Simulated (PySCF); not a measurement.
The same groups moved round the core (propene hydroxy+silyl). All species are isolated molecules in the gas phase. One relaxed conformer stands for each flexible species; it need not be the lowest. Strings in code marks are SMILES.

Quantity: electronic energy of isomers of C3H8OSi relative to `C/C(O)=C/[SiH3]` (C–C–O–H torsion 180°), in kcal/mol.

A: `C/C([SiH3])=C\O` (C–C–O–H torsion 180°)
B: `O/C=C/C[SiH3]` (H–O–C–C torsion -1°, C–C–C–Si torsion -111°)
C: `OC/C=C/[SiH3]` (H–O–C–C torsion 58°, O–C–C–C torsion -126°)
D: `C/C([SiH3])=C/O` (C–C–O–H torsion 180°)
E: `C=C[C@@H](O)[SiH3]` (C–C–C–Si torsion 120°, Si–C–O–H torsion -66°)

**Question.** Put the candidates in order of electronic energy of isomers of C3H8OSi relative to `C/C(O)=C/[SiH3]` (C–C–O–H torsion 180°), lowest first, for PBE-D3(BJ)/def2-TZVP // PBE0-D3(BJ)/def2-TZVP (PySCF).

**Answer.** A (2.90 kcal/mol), D (4.71 kcal/mol), B (5.76 kcal/mol), C (11.6 kcal/mol), E (15.2 kcal/mol)
